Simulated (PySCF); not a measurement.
Ligand series L-Cu-X. Gas-phase values, no solvent. One relaxed conformer stands for each flexible species; it need not be the lowest. Multiplicities are imposed; where one is given, others were not computed.

These are PySCF with B3LYP-D3(BJ)/def2-TZVP // TPSS-D3(BJ)/def2-SVP values and carry that method's errors. All candidates: neutral, multiplicity 1. B3LYP has the VWN-RPA correlation part, as in Gaussian. 

```yaml
HOMO–LUMO gap: 4.88 eV
HOMO: -8.32 eV
LUMO: -3.44 eV
```

Which member has these values?
(A) [Cu(NH3)(H)]
(B) [Cu(CNH)(H)]
(C) [Cu(H2O)(OH)]
(D) [Cu(CO)(CN)]

D, [Cu(CO)(CN)]. The others give [Cu(CNH)(H)]: 4.55 eV, -6.18 eV, -1.63 eV; [Cu(NH3)(H)]: 4.81 eV, -5.55 eV, -0.74 eV; [Cu(H2O)(OH)]: 4.22 eV, -5.70 eV, -1.48 eV
